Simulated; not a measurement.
Q: Name a neutral molecule of C, N, O, W and H with HOMO energy (PBE/def2-TZVPP) between -7.00 and -6.70 eV and size of the dipole moment (B3LYP/def2-TZVPP) between 3.60 and 3.90 D (PBE0-D4/def2-TZVP geometry).

A: `C[O][W]([NH2])(=[O])=[O]` (-6.88 eV, 3.61 D). Other molecules can fit too; these were computed, each in one conformer that needn't be the lowest.

B3LYP here is the variant with VWN-RPA as its local correlation; programs differ in this.

Wall-clock time of a run on this molecule: PBE0-D4/def2-TZVP vibrational analysis, 2.1 min. It ran on 4 threads of Intel Xeon 6975P-C. Shared host; development build.
